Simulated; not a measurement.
Results of a calculation; reference values are marked as such.
Db9+, configuration [Rn] 5f10.

Level of theory: scalar-relativistic Kohn-Sham, r2SCAN, spin-polarised, spherical densities, finite nucleus; open shells are filled with parallel spins first (spin-orbit coupling, left out, can overturn this in heavy ions); meta-GGA in the generalised Kohn-Sham scheme; Fermi nuclear charge, rms radius 5.96 fm (estimated from 0.836 A^(1/3) + 0.57 fm) (a radial shooting solver on a logarithmic mesh with Libxc functionals).

Energy parts (hartree):
| part | energy |
|---|---|
| total | -39431.0815 |
| kinetic | 49642.0872 |
| electron-nucleus | -102282.9388 |
| Hartree | 13807.0115 |
| exchange-correlation | -597.2414 |

Orbitals (lengths in bohr, moments of r in powers of bohr):
| orbital | occ. | eigenvalue (hartree) | <r> | <1/r> | <r^4> |
|---|---|---|---|---|---|
| 1s down | 1 | -5951.422 | 0.01105 | 159.7 | 9.321e-08 |
| 1s up | 1 | -5951.422 | 0.01105 | 159.7 | 9.321e-08 |
| 2s up | 1 | -1180.627 | 0.04634 | 37.75 | 0.00001185 |
| 2s down | 1 | -1180.627 | 0.04634 | 37.75 | 0.00001185 |
| 2p up | 3 | -926.4003 | 0.04520 | 28.73 | 0.00001277 |
| 2p down | 3 | -926.3994 | 0.04520 | 28.73 | 0.00001277 |
| 3s up | 1 | -315.2028 | 0.1202 | 13.68 | 0.0004174 |
| 3s down | 1 | -315.1559 | 0.1202 | 13.68 | 0.0004173 |
| 3p up | 3 | -246.4595 | 0.1278 | 11.21 | 0.0005657 |
| 3p down | 3 | -246.4078 | 0.1278 | 11.21 | 0.0005656 |
| 3d up | 5 | -198.6756 | 0.1173 | 10.19 | 0.0004489 |
| 3d down | 5 | -198.6355 | 0.1173 | 10.19 | 0.0004487 |
| 4s up | 1 | -90.85885 | 0.2570 | 5.992 | 0.007915 |
| 4s down | 1 | -90.83808 | 0.2571 | 5.989 | 0.007920 |
| 4p up | 3 | -68.47935 | 0.2831 | 5.050 | 0.01198 |
| 4p down | 3 | -68.46824 | 0.2831 | 5.048 | 0.01197 |
| 4d up | 5 | -50.18089 | 0.2924 | 4.538 | 0.01465 |
| 4d down | 5 | -50.16507 | 0.2924 | 4.537 | 0.01463 |
| 4f up | 7 | -32.33611 | 0.2804 | 4.189 | 0.01411 |
| 4f down | 7 | -32.29808 | 0.2803 | 4.188 | 0.01407 |
| 5s up | 1 | -26.05647 | 0.5161 | 2.792 | 0.1228 |
| 5s down | 1 | -25.93842 | 0.5150 | 2.801 | 0.1218 |
| 5p up | 3 | -18.78482 | 0.5870 | 2.351 | 0.2098 |
| 5p down | 3 | -18.62809 | 0.5860 | 2.358 | 0.2088 |
| 5d up | 5 | -12.27271 | 0.6647 | 2.009 | 0.3655 |
| 5d down | 5 | -12.09989 | 0.6644 | 2.013 | 0.3670 |
| 6s up | 1 | -8.10896 | 1.047 | 1.293 | 2.044 |
| 6s down | 1 | -8.00347 | 1.055 | 1.280 | 2.106 |
| 5f up | 7 | -6.15446 | 0.8126 | 1.589 | 0.9512 |
| 6p up | 3 | -6.02271 | 1.240 | 1.060 | 4.015 |
| 5f down | 3 | -5.99208 | 0.8180 | 1.582 | 0.9906 |
| 6p down | 3 | -5.95784 | 1.249 | 1.049 | 4.133 |

The highest occupied level is 6p down at -162.12 eV. The density falls to 0.001 e/bohr^3 at r = 2.58 bohr. Summed over all electrons, <r^2> = 31.62 bohr^2, which gives a Langevin (diamagnetic) susceptibility term of -25 x 10^-6 cm^3/mol. The spin density at the nucleus is -20.4 e/bohr^3 (1s 0.1, 2s -4.6, 3s -75.0, 4s 94.5, 5s -215.6, 6s 180.2).

Cost: the calculation behind this took 0.39 s of wall time on one thread (processor not recorded).
